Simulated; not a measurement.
Results of a calculation; reference values are marked as such.
Ds I, 110 electrons, occupied as [Rn] 5f14 6d(up 4.5, down 4.5) 7s(up 0.5, down 0.5) (fractional occupations, a model configuration). Level of theory: non-relativistic Kohn-Sham, PBE, spin-polarised, spherical densities, point nucleus; relativity is left out, which matters for an element this heavy (a radial shooting solver on a logarithmic mesh with Libxc functionals).

X-ray form factor f0, the Fourier transform of the density (f0(0) = 110):

| sin(theta)/lambda (1/angstrom) | f0 (electrons) |
|---|---|
| 0.05 | 108.481 |
| 0.1 | 104.593 |
| 0.15 | 99.499 |
| 0.2 | 94.007 |
| 0.25 | 88.565 |
| 0.3 | 83.409 |
| 0.4 | 74.294 |
| 0.5 | 66.713 |
| 0.6 | 60.312 |
| 0.8 | 49.970 |
| 1 | 42.224 |
| 1.25 | 35.442 |
| 1.5 | 30.556 |
| 2 | 22.711 |

Run time: the run behind this took 0.27 s of wall time on one thread (processor not recorded).
